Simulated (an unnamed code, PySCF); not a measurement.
Reaction R1 + R2 → P1, each structure at its B3LYP-D3(BJ)/def2-TZVP stationary point, reached from a drawn start (curvature not checked).
R1, H2O (SMILES O) (charge 0, multiplicity 1):
| atom | x (Å) | y (Å) | z (Å) |
|---|---|---|---|
| O | 0.0000 | 0.0000 | 0.3896 |
| H | 0.0000 | 0.7650 | -0.1949 |
| H | 0.0000 | -0.7650 | -0.1949 |
P1, H8O2Sn2 (SMILES [OH][SnH3].[OH][SnH3]) (charge 0, multiplicity 1, Z-matrix in Å and degrees):
```
O
H 1 0.9724
O 2 1.8980 1 136.69
H 3 0.9616 2 142.96 1 -152.14
Sn 1 1.9851 2 111.63 3 -103.88
H 5 1.7054 1 103.23 2 -171.21
Sn 3 2.0101 4 113.41 2 -128.75
H 7 1.7014 3 106.30 4 -139.06
H 7 1.7027 8 115.67 3 121.66
H 5 1.7120 6 112.72 1 -116.71
H 5 1.7126 6 112.13 10 -126.72
H 7 1.7225 8 110.85 9 126.94
```
R2, H6OSn2 (SMILES [SnH3][O][SnH3]) (charge 0, multiplicity 1):
```xyz
9

O      0.3665    -0.7558     0.0000
Sn    -1.6008    -0.8231     0.0000
H     -1.9741    -2.4890     0.0000
H     -2.1602    -0.0276    -1.4129
H     -2.1602    -0.0276     1.4129
Sn     1.6374     0.7475     0.0000
H      0.7368     2.2097     0.0000
H      2.5772     0.5830    -1.4194
H      2.5772     0.5830     1.4194
```

P less R. No zero-point or thermal terms; no spin–orbit coupling. One arrangement of each flexible species, with no search for the lowest. No counterpoise correction.

Frozen-core correlation throughout. In cc and def2 sets filled d and f shells under p-block atoms count as core.

Codes used: unnamed code; PySCF for the D3/D4 terms. No computed number here is a measurement. Elements past Kr take the def2 small-core potentials, without spin–orbit coupling.

Question: Predict the reaction energy from revPBE-D4/def2-TZVPPD.

Answer: -239 meV

Question: Give the reaction energy at the level CCSD(T)/def2-TZVPPD.

Answer: -224 meV

Question: What reaction energy does CCSD/def2-SVPD give?

Answer: -253 meV
